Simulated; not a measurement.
`C=CC(C)CC` + orthosilicic acid → `C=CO[Si](O)(O)O` + `CCCC`  (substitution at a C–C bond)

Computed with an electronic-structure code on PBE0-D4/def2-TZVP structures; ΔE is electronic, products minus reactants. CBS: MP2 limit from def2 TZ/QZ plus the TZ coupled-cluster correction, frozen cores. This one scheme is used for every species. DFT in def2-TZVPP. Each species was taken in one conformer, which may not be the lowest.

```tsv
level	ΔE (kcal/mol)
PBE	7.7
HF/def2-TZVPP	7.2
```

Task: What does CCSD(T)/CBS give? (Best estimate.)

Result: Computed: +11.3 kcal/mol. The listed levels differ from it by -3.6, -4.1 kcal/mol.

Largest T1 diagnostic among the species: 0.012.

From PBE to PBE0 (25 % exact exchange), in def2-TZVPP and without D4, ΔE moves by +0.8 kcal/mol. In def2-TZVPP, CCSD(T) changes the Hartree–Fock value by +3.7 kcal/mol (the triples alone add +0.3 kcal/mol) and MP2 changes it by +5.5 kcal/mol.

CCSD(T)/CBS has its own doubt, a few kJ/mol and more with outer-core shells, so smaller differences from it don't rank the levels.

Wall-clock times of runs on species here: PBE0-D4/def2-TZVP vibrational analysis (2 runs), 3.1 to 4.1 min each. They ran on 2 threads (processor not recorded). Development build of the program.
